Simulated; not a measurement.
An input meant for Sn₁₁H₁₈⁺, a cluster cut from hexagonal tin (charge 1, doublet).

```yaml
crystal:
  periodic: [false, false, false]
  atoms:
    - {symbol: Sn, position_ang: [0.097713, -1.798794, -1.551547]}
    - {symbol: Sn, position_ang: [-1.489846, -0.737421, -0.883633]}
    - {symbol: Sn, position_ang: [0.107981, -1.804895, 1.758700]}
    - {symbol: Sn, position_ang: [-1.256526, -0.847404, 1.097167]}
    - {symbol: Sn, position_ang: [-1.502827, 0.853007, -1.551860]}
    - {symbol: Sn, position_ang: [-1.289425, 1.011121, 1.757666]}
    - {symbol: Sn, position_ang: [1.730105, -0.753550, -0.895891]}
    - {symbol: Sn, position_ang: [1.531246, -0.852859, 0.922831]}
    - {symbol: Sn, position_ang: [1.472328, 0.851530, -1.296419]}
    - {symbol: Sn, position_ang: [0.086492, 1.661427, -0.766883]}
    - {symbol: Sn, position_ang: [0.031310, 2.040115, 0.923079]}
    - {symbol: H, position_ang: [0.091108, -2.949265, -0.991321]}
    - {symbol: H, position_ang: [0.094751, -1.834340, -2.371821]}
    - {symbol: H, position_ang: [-2.493204, -1.440350, -1.264296]}
    - {symbol: H, position_ang: [0.078208, -2.533179, 1.172483]}
    - {symbol: H, position_ang: [0.112263, -1.838168, 2.974271]}
    - {symbol: H, position_ang: [-2.460300, -1.220054, 1.506964]}
    - {symbol: H, position_ang: [-1.315422, 0.866096, -2.767452]}
    - {symbol: H, position_ang: [-2.503145, 1.563545, -0.991764]}
    - {symbol: H, position_ang: [-2.522836, 1.545489, 1.168918]}
    - {symbol: H, position_ang: [-1.533175, 1.033664, 2.973188]}
    - {symbol: H, position_ang: [2.715654, -1.231166, -1.349646]}
    - {symbol: H, position_ang: [2.355593, -1.652496, 1.424907]}
    - {symbol: H, position_ang: [1.647199, 0.099866, 1.548601]}
    - {symbol: H, position_ang: [1.752679, 0.867745, -2.728894]}
    - {symbol: H, position_ang: [2.325952, 1.569233, -1.116682]}
    - {symbol: H, position_ang: [0.108875, 3.070823, -1.154891]}
    - {symbol: H, position_ang: [1.059707, 1.593659, 1.545964]}
    - {symbol: H, position_ang: [-0.049388, 2.743961, 1.429159]}
basis:
  gaussian: {orbitals: def2-TZVP, fitting: {mean_field: def2-universal-jkfit}}
total_charge: 1
magnetization: {spin_polarized: true, initial_magnetization: 1}
hamiltonian: {xc: {name: wB97X-V}}
scf: {omitted_lower_state_checks: [starts]}
```

```sh
$ dft run in.yaml --threads 2 --pin off --events-out ev --progress --plain --max-ram 32768MiB --backend cuda --devices 0, --max-vram 18GiB
```

It prints (some lines left out):

```
Functional definition: wB97X-V
2722 factors; integrals over basis functions are off by at most 4.2e-1 eV
2722 factors; integrals over basis functions are off by at most 3.3e-7 eV
mean field evaluation 1: about -64155.8727 eV, gradient 5.0e1 eV
mean field evaluation 2: about -64149.0331 eV, gradient 8.0e1 eV
mean field evaluation 4: about -64164.3664 eV, gradient 2.4e0 eV
mean field evaluation 8: about -64164.4213 eV, gradient 4.0e-1 eV
mean field evaluation 16: about -64164.4240 eV, gradient 5.7e-3 eV
mean field evaluation 32: about -64164.4240 eV, gradient 7.7e-5 eV
mean field -64164.42399717 eV, -2357.9990896874 hartree, gradient 1.4e-5 eV, S^2 0.756677; 0 other end points of the search recorded, 0 dependent functions left out
reference -64164.42399223 eV, -2357.9990895059 hartree; 130, 129 occupied and 528, 529 virtual orbitals, 2722 factors
Total energy: -64164.42399223 eV, -2357.9990895059 hartree
Checks for a lower state left out: starts
```

In this input the geometry is squeezed to about two thirds of its size. Self-consistency was reached. The result belongs to that input, not to the species as meant.

In the def2 sets Sn takes a core potential; there is no spin–orbit coupling.

Time and hardware: the run behind this (29 atoms in its input) needed 38 s (wall time) on one NVIDIA H100 GPU, with 2 threads of AMD EPYC 7R13. The host and GPU were shared with other jobs. The program was a development build.
